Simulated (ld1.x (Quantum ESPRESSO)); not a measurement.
## Transferability test, TM potential for Fr (Z = 87)

- Element: francium (Fr)
- Generator: ld1.x (Quantum ESPRESSO) 7.5
- Type: norm-conserving Troullier–Martins (Kleinman–Bylander form)
- Functional: PBEsol
- Relativity: fully relativistic
- Frozen core: [Xe] 4f14 5d10
- Valence charge: 9
- Reference configuration: 6s2 6p6 6d0 7s0.5 7p0 (charge +0.5)
- Partial waves: 6s (bound): rc 2.40 bohr; 6d (bound, empty): rc 5.92 bohr; 6p (bound): rc 2.00 bohr
- Local potential: the p channel
- Core correction: a·sin(br)/r model core, default radius (core density twice the valence density)

Open shells are filled in proportion to 2j + 1 (rel_dist='average').

Occupied shells without a wave of their own: 7s. They enter only through the test configuration that unscreens the potential, and ld1.x also counts them in the model core charge.

Energies are relative to the spin-unpolarised reference configuration 6s2 6p6 6d0 7s0.5 7p0; without spin polarisation the order of configurations can differ from experiment. Not all tests gave a result: 1 of 7 tests not solved or not reliable. Left out of the table: 6s2 6p6 6d0 7s0 7p1 (solver errors, printed error -1.2 eV). The p channel is local and has no spin–orbit splitting in the pseudo-atom.

ld1.x takes every shell without a wave as core, so the model core holds the 7s electrons as well and exchange and correlation see them twice. This cancels in the reference configuration, but the file is broken for other ones, and its errors say nothing about a proper core correction.

```json
{"valence configuration": "6s2 6p6 6d0 7s1 7p0", "charge": "0", "ΔE all-electron (eV)": "-1.522", "error AE − PS (meV)": "+13"}
{"valence configuration": "6s2 6p6 6d0 7s0 7p0", "charge": "+1", "ΔE all-electron (eV)": "2.449", "error AE − PS (meV)": "-84"}
{"valence configuration": "6s2 6p5 6d0 7s1 7p0", "charge": "+1", "ΔE all-electron (eV)": "15.128", "error AE − PS (meV)": "+332"}
{"valence configuration": "6s1 6p6 6d0 7s1 7p0", "charge": "+1", "ΔE all-electron (eV)": "31.667", "error AE − PS (meV)": "+45"}
{"valence configuration": "6s2 6p6 6d1 7s0 7p0", "charge": "0", "ΔE all-electron (eV)": "0.398", "error AE − PS (meV)": "-69"}
{"valence configuration": "6s2 6p6 6d0.5 7s0.5 7p0", "charge": "0", "ΔE all-electron (eV)": "-0.552", "error AE − PS (meV)": "-20"}
```

Levels in the configuration 6s2 6p6 6d0.5 7s0.5 7p0:

| level | all-electron (eV) | pseudo (eV) |
| --- | --- | --- |
| 6s j=1/2 | -28.661 | -28.649 |
| 6p j=1/2 | -15.946 | -12.628 |
| 6p j=3/2 | -11.363 | -12.628 |
| 6d j=3/2 | -0.469 | -0.400 |
| 6d j=5/2 | -0.395 | -0.322 |
| 7s j=1/2 | -2.347 | -2.358 |

These tests converged, but a pseudo level misses the all-electron one widely, so the file describes the atom poorly there or has found another state: 6s2 6p6 6d0 7s1 7p0: 6p by 3.4 eV; 6s2 6p6 6d0 7s0 7p0: 6p by 3.2 eV; 6s2 6p5 6d0 7s1 7p0: 6p by 3.6 eV; 6s1 6p6 6d0 7s1 7p0: 6p by 3.7 eV; 6s2 6p6 6d1 7s0 7p0: 6p by 3.3 eV; 6s2 6p6 6d0.5 7s0.5 7p0: 6p by 3.3 eV.

A Bessel basis up to 400 Ry misses an occupied level by 5.22 Ry, so cutoffs and ghosts were not judged. The potential misses its own reference levels by up to 3.3 eV, so it is not fit for use.

Timing: the run behind this needed 2.7 s of wall time on one thread (processor not recorded).
